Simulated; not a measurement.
Species: Tl II. Configuration: [Hg]. Method: Dirac Kohn-Sham, PBE, spin-unpolarised, spherical densities, finite nucleus; Fermi nuclear charge, rms radius 5.4759 fm; computed with a radial shooting solver on a logarithmic mesh with Libxc functionals.

Normalised radial functions P(r) = r R(r) (large component), r in bohr:

r,5p1/2,5d5/2
0.002053,0.0236,0.0000
0.002371,0.0277,0.0001
0.00276,0.0329,0.0001
0.003213,0.0391,0.0002
0.00374,0.0467,0.0003
0.00432,0.0553,0.0004
0.005029,0.0662,0.0006
0.005854,0.0792,0.0009
0.006761,0.0938,0.0013
0.007871,0.1119,0.0020
0.009163,0.1330,0.0031
0.01067,0.1572,0.0046
0.01232,0.1828,0.0068
0.01434,0.2121,0.0101
0.0167,0.2428,0.0148
0.01928,0.2713,0.0211
0.02245,0.2981,0.0304
0.02613,0.3178,0.0432
0.03042,0.3251,0.0604
0.03513,0.3154,0.0817
0.0409,0.2814,0.1100
0.04762,0.2180,0.1445
0.05499,0.1284,0.1821
0.06402,0.0050,0.2248
0.07453,-0.1383,0.2661
0.08676,-0.2824,0.2989
0.1002,-0.3945,0.3136
0.1167,-0.4555,0.3015
0.1358,-0.4276,0.2514
0.1568,-0.3035,0.1638
0.1826,-0.0775,0.0316
0.2126,0.2058,-0.1275
0.2474,0.4751,-0.2867
0.2858,0.6400,-0.4056
0.3327,0.6495,-0.4628
0.3873,0.4596,-0.4236
0.4473,0.1206,-0.2912
0.5207,-0.3275,-0.0661
0.6062,-0.7607,0.2105
0.7057,-1.0772,0.4905
0.815,-1.2129,0.7154
0.9488,-1.1757,0.8747
1.105,-0.9958,0.9373
1.276,-0.7590,0.9120
1.485,-0.5070,0.8165
1.729,-0.2999,0.6787
2.013,-0.1560,0.5260
2.324,-0.0739,0.3872
2.706,-0.0288,0.2605
3.15,-0.0094,0.1614
3.638,-0.0027,0.0943
4.235,-0.0006,0.0483
4.93,-0.0001,0.0219
5.74,0.0000,0.0085
6.629,0.0000,0.0030
7.717,0.0000,0.0008

5p1/2: eigenvalue -98.175 eV, 3 radial nodes at r = 0.0644, 0.191, 0.467 bohr, <r> = 0.942 bohr, 90 % of the charge inside 1.36 bohr. 5d5/2: eigenvalue -21.891 eV, 2 radial nodes at r = 0.188, 0.541 bohr, <r> = 1.41 bohr, 90 % of the charge inside 2.16 bohr.

Time and hardware: the calculation behind this took 0.18 s of wall time on one thread (processor not recorded).
